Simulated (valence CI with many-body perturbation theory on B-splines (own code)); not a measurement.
## E1 line list for Es17+

Level of theory: relativistic CI+MBPT: four valence electrons over a frozen Dirac-Fock core [Xe] 4f14 5d10, radial functions for each j: 7 s, 7 p, 7 d, 7 f, 4 g, 2 h, with the one-electron correlation potential Σ1, the two-electron term Σ2, the three-electron term Σ3, Breit, model QED; selected CI, second order for the rest, scaled by the run's own slope (own B-spline code, finite nucleus).

No measured levels were compared; by estimate terms of the open shell hold to a few per cent of their energy, and close levels can change places; configurations with another count of f electrons can be misplaced by thousands of cm⁻¹.

Lines 201 to 250 of 474 in falling wavelength, among levels below 491810 cm⁻¹, chosen from the strongest by gf and those to the six lowest levels. Wavelengths and rates use the calculated energies, so an error of 2000 cm⁻¹ moves a line at 41.06 nm by 0.82 % and its rate by three times that or more. Electric multipoles are in the length gauge, E1 and E2 with the static RPA response of the core. Weak lines are less certain than strong ones. Lines between different terms over intervals too small for the method are left out, as are lines whose strength nearly cancels. Where a level lies close to another of its J and parity, the split of strength between their lines is uncertain. The highest levels of a list are the least certain.

Levels are named by their leading jj configuration (3d3/2^4 stands for four electrons in 3d with j = 3/2), which in mixed levels can hold well under half, so a name can repeat and another be missing. Letters in brackets count levels of one name in rising energy.

```tsv
λ vac (nm)	Upper	Lower	A (s⁻¹)	S (a.u.)
41.06	(5f5/2^2 5f7/2 6p1/2) J=3 [a]	(5f5/2^2 5f7/2 6s) J=4 [b]	8.30e+08	1.99e-01
41.06	(5f5/2 5f7/2 6s 6p1/2) J=2 [a]	(5f5/2^2 6s^2) J=2	7.79e+08	1.33e-01
41.05	(5f7/2 6s 6p1/2^2) J=4	(5f7/2 6s^2 6p1/2) J=3	1.06e+09	3.27e-01
41.05	(5f7/2^3 6s) J=2 [b]	(5f7/2^2 6s^2) J=2	5.07e+08	8.65e-02
41.04	(5f5/2 5f7/2^2 6s) J=4 [b]	(5f5/2 5f7/2 6s^2) J=4	7.85e+08	2.41e-01
41.03	(5f5/2 5f7/2^2 6s) J=7 [c]	(5f5/2 5f7/2 6s^2) J=6	5.03e+08	2.57e-01
41.01	(5f5/2^2 5f7/2 6s) J=3 [d]	(5f5/2^2 6s^2) J=2	1.67e+08	3.98e-02
41.00	(5f5/2 5f7/2 6s 6p1/2) J=4 [c]	(5f5/2 6s^2 6p1/2) J=3	8.08e+07	2.47e-02
40.98	(5f5/2 5f7/2 6s 6p1/2) J=1 [b]	(5f5/2 5f7/2 6s^2) J=2	1.25e+09	1.27e-01
40.98	(5f7/2^2 6s 6p1/2) J=5 [b]	(5f7/2^2 6s^2) J=6	2.35e+09	8.77e-01
40.95	(5f5/2^2 5f7/2 6p1/2) J=5 [b]	(5f5/2^2 5f7/2 6s) J=4 [a]	1.60e+08	5.98e-02
40.94	(5f5/2^2 5f7/2 6s) J=3 [f]	(5f5/2 5f7/2 6s^2) J=2	7.30e+08	1.73e-01
40.94	(5f5/2 5f7/2 6s 6p1/2) J=3 [b]	(5f5/2 5f7/2 6s^2) J=4	1.57e+09	3.72e-01
40.94	(5f5/2^2 5f7/2 6p1/2) J=3 [b]	(5f5/2^2 5f7/2 6s) J=4 [c]	4.56e+08	1.08e-01
40.91	(5f5/2^2 5f7/2 6p1/2) J=5 [c]	(5f5/2^2 6s 6p1/2) J=4 [b]	1.25e+08	4.66e-02
40.91	(5f7/2^2 6s 6p1/2) J=2 [a]	(5f5/2 5f7/2 6s^2) J=1	3.15e+08	5.33e-02
40.89	(5f5/2 5f7/2 6s 6p1/2) J=2 [e]	(5f5/2 5f7/2 6s^2) J=2	1.12e+09	1.89e-01
40.88	(5f7/2^2 6s 6p1/2) J=7 [b]	(5f7/2^2 6s^2) J=6	2.34e+09	1.18e+00
40.88	(5f5/2 5f7/2 6s 6p1/2) J=5 [b]	(5f5/2 5f7/2 6s^2) J=5	1.63e+09	6.04e-01
40.84	(5f5/2^2 5f7/2 6p1/2) J=3 [b]	(5f5/2^2 5f7/2 6s) J=3 [b]	2.13e+08	5.02e-02
40.83	(5f5/2^2 5f7/2 6s) J=4 [c]	(5f5/2^2 6s^2) J=4	8.48e+07	2.56e-02
40.82	(5f5/2 5f7/2^2 6s) J=6 [b]	(5f5/2 5f7/2 6s^2) J=5	3.14e+07	1.37e-02
40.78	(5f5/2 5f7/2 6s 6p1/2) J=3 [c]	(5f5/2 5f7/2 6s^2) J=3	1.05e+09	2.45e-01
40.78	(5f5/2^2 5f7/2^2) J=3	(5f5/2^2 5f7/2 6s) J=4 [c]	1.82e+08	4.27e-02
40.78	(5f5/2^3 6p1/2) J=3	(5f5/2^2 5f7/2 6s) J=3 [a]	1.63e+08	3.83e-02
40.77	(5f5/2^2 5f7/2 6p1/2) J=6 [b]	(5f5/2^2 5f7/2 6s) J=6 [b]	1.15e+09	5.02e-01
40.75	(5f5/2^2 5f7/2 6p1/2) J=3 [a]	(5f5/2^2 6s 6p1/2) J=4 [b]	4.81e+08	1.12e-01
40.75	(5f5/2 5f7/2 6s 6p1/2) J=6 [b]	(5f5/2 5f7/2 6s^2) J=5	6.08e+08	2.64e-01
40.72	(5f5/2 5f7/2 6s 6p1/2) J=5 [c]	(5f5/2 5f7/2 6s^2) J=5	7.36e+08	2.70e-01
40.72	(5f5/2 5f7/2^2 6s) J=1 [c]	(5f5/2^2 6s^2) J=0	4.20e+08	4.20e-02
40.72	(5f5/2^2 5f7/2 6s) J=1 [c]	(5f5/2^2 6s^2) J=2	4.27e+08	4.27e-02
40.71	(5f5/2 5f7/2^2 6s) J=5 [c]	(5f5/2 5f7/2 6s^2) J=4	8.11e+07	2.97e-02
40.69	(5f5/2 5f7/2^2 6s) J=4 [c]	(5f5/2 5f7/2 6s^2) J=4	4.47e+08	1.34e-01
40.63	(5f5/2^3 6p1/2) J=3	(5f5/2^2 5f7/2 6s) J=2 [a]	5.32e+08	1.23e-01
40.61	(5f5/2^2 5f7/2 6p1/2) J=5 [c]	(5f5/2^2 5f7/2 6s) J=5 [b]	1.36e+09	4.96e-01
40.58	(5f5/2^2 5f7/2 6p1/2) J=3 [b]	(5f5/2^2 5f7/2 6s) J=2 [c]	4.50e+08	1.04e-01
40.55	(5f5/2 5f7/2 6s 6p1/2) J=2 [f]	(5f5/2 5f7/2 6s^2) J=1	1.15e+09	1.89e-01
40.55	(5f5/2^3 6p1/2) J=3	(5f5/2^3 6s) J=3	1.74e+09	4.00e-01
40.55	(5f5/2^3 6p1/2) J=5	(5f5/2^3 6s) J=4	4.25e+09	1.54e+00
40.54	(5f5/2^3 5f7/2) J=2 [a]	(5f5/2^3 6s) J=2 [a]	2.72e+08	4.47e-02
40.52	(5f7/2^2 6s 6p1/2) J=5 [a]	(5f7/2^2 6s^2) J=4	1.13e+09	4.08e-01
40.45	(5f5/2 5f7/2^2 6s) J=1 [d]	(5f5/2 5f7/2 6s^2) J=2	6.18e+08	6.05e-02
40.43	(5f5/2 5f7/2^2 6s) J=5 [e]	(5f5/2 5f7/2 6s^2) J=6	1.12e+08	4.02e-02
40.42	(5f5/2^2 5f7/2 6p1/2) J=6 [a]	(5f5/2^2 5f7/2 6s) J=6 [a]	2.55e+09	1.08e+00
40.42	(5f7/2^2 6s 6p1/2) J=3 [a]	(5f7/2^2 6s^2) J=4	1.12e+09	2.57e-01
40.42	(5f5/2 5f7/2 6s 6p1/2) J=3 [c]	(5f5/2 5f7/2 6s^2) J=4	2.83e+08	6.45e-02
40.38	(5f5/2^3 5f7/2) J=2 [a]	(5f5/2^3 6s) J=1	8.57e+08	1.39e-01
40.37	(5f5/2 5f7/2 6s 6p1/2) J=4 [d]	(5f5/2 5f7/2 6s^2) J=3	1.72e+08	5.03e-02
40.37	(5f5/2 5f7/2^2 6s) J=2 [c]	(5f5/2 5f7/2 6s^2) J=3	2.44e+08	3.95e-02
40.33	(5f5/2^2 5f7/2 6p1/2) J=5 [b]	(5f5/2^2 5f7/2 6s) J=5 [a]	9.73e+08	3.47e-01
```

Cost: the run behind this took 5.1 min on one thread of Intel Xeon at 2.3 GHz. The host was shared, so the time is rough.
